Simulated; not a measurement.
Reaction (substitution at a C–Al bond): `[CH3][Al]([F])[F]` + `[CH3][Ge]([OH])([OH])[Cl]` → `C[O][Ge]([CH3])([OH])[Cl]` + `[F][AlH][F]`

Program: an electronic-structure code. Geometries: PBE0-D4/def2-TZVP. ΔE: electronic, gas phase. CCSD(T)/CBS is the MP2 limit (def2-TZVPP, def2-QZVPP) plus CCSD(T) − MP2 in def2-TZVPP, frozen cores. This one scheme is used for every species. Functionals use def2-TZVPP. B3LYP here is the variant with VWN-RPA as its local correlation; programs differ in this. For Ge outer-core shells are correlated without core-valence functions, which leaves a few kJ/mol of doubt a bond. Scalar relativity is left out up to krypton. Each species was taken in one conformer, which may not be the lowest.

```json
{"level": "r2SCAN-D4", "ΔE (kJ/mol)": "106.6"}
{"level": "B3LYP-D4", "ΔE (kJ/mol)": "98.1"}
{"level": "MP2/def2-TZVPP", "ΔE (kJ/mol)": "105.7"}
{"level": "MP2/CBS(def2)", "ΔE (kJ/mol)": "109.2"}
```

What does CCSD(T)/CBS give? (Best estimate.)

The program gave: +103.8 kJ/mol. The listed levels differ from it by 2.8, -5.7, 1.9, 5.4 kJ/mol.

Largest T1 diagnostic among the species: 0.013.

In def2-TZVPP, CCSD(T) changes the Hartree–Fock value by +9.0 kJ/mol (the triples alone add +0.0 kJ/mol) and MP2 changes it by +14.5 kJ/mol. The D4 term adds −3.9 kJ/mol with B3LYP and −2.4 kJ/mol with PBE0; it sums over pairs of atoms, weighted by their polarisabilities, and B3LYP, whose exchange is more repulsive, gets the larger term.

CCSD(T)/CBS has its own doubt, a few kJ/mol and more with outer-core shells, so smaller differences from it don't rank the levels.

Wall times of runs on species here (4 to 13 atoms): PBE0-D4/def2-TZVPP single point (4 runs), 1.6 to 7.5 s each on 2 to 4 threads, plus one NVIDIA H100 GPU for one of the runs; PBE0-D4/def2-TZVP vibrational analysis (3 runs), 21 s to 3.1 min each on 2 to 4 threads. The processor was AMD EPYC 7R13 (where recorded). Some hosts and some GPUs were shared with other jobs. The program was a development build.
